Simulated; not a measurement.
Energy profile

The step: CH₅ClOSi ([CH3][O][SiH2][Cl]) + H₂ → CH₆OSi ([CH3][O][SiH3]) + HCl; bonds formed: Si1–H8, Cl2–H7; bonds broken: Si1–Cl2, H7–H8 (atoms numbered as in the saddle structure below).

| atom | x (Å) | y (Å) | z (Å) |
| --- | --- | --- | --- |
| Si1 | 0.8515 | -0.4099 | -0.3266 |
| Cl2 | 2.3908 | -1.8221 | 1.0343 |
| O3 | -0.5508 | 0.1949 | -0.9382 |
| C4 | -1.3588 | 1.1313 | -0.2643 |
| H5 | 1.3145 | -1.2135 | -1.4591 |
| H6 | 1.5254 | 0.7262 | 0.3238 |
| H7 | 0.6944 | -1.5470 | 1.0669 |
| H8 | -0.1133 | -1.2138 | 0.8369 |
| H9 | -0.7577 | 1.9054 | 0.2280 |
| H10 | -1.9814 | 0.6392 | 0.4916 |
| H11 | -2.0146 | 1.6092 | -0.9932 |

Electronic energies by CCSD(T) at an estimated basis limit (MP2 extrapolated from triple and quadruple zeta, plus CCSD(T) − MP2 in triple zeta), on PBE0-D4/def2-TZVP structures; CH7ClOSi, closed shell; no counterpoise correction. Computed with an electronic-structure code (basis: def2-TZVPP and def2-QZVPP); correlated methods freeze the cores. Extrapolation: Hartree–Fock as exp(−7.88 √X), correlation as X^−2.97.

Problem. Give the profile in kJ/mol, counted from the separated reactants. (To be estimated.)

Solution. By the calculation:
```tsv
point	kJ/mol
separated: CH5ClOSi (linked as [CH3][O][SiH2][Cl]; Si1, Cl2, O3, C4, H5, H6, H9, H10, H11; singlet) + H2 (H7, H8; singlet)	0.0
start structure	-3.2
saddle	218.2
end structure	89.1
separated: CH6OSi (linked as [CH3][O][SiH3]; Si1, O3, C4, H5, H6, H8, H9, H10, H11; singlet) + HCl (Cl2, H7; singlet)	94.0
```

The T1 diagnostic stays at or below 0.013.

For scale, one of the runs: CCSD(T)/def2-TZVPP, 244 basis functions, launched by `dft run in.yaml --threads 4 --pin off --events-out ev --progress --plain --max-ram 9574MiB`. The run took 2.2 min on 4 CPU threads of an AMD EPYC 7R43 (shared host), with 4.7 GiB of host memory at its peak.
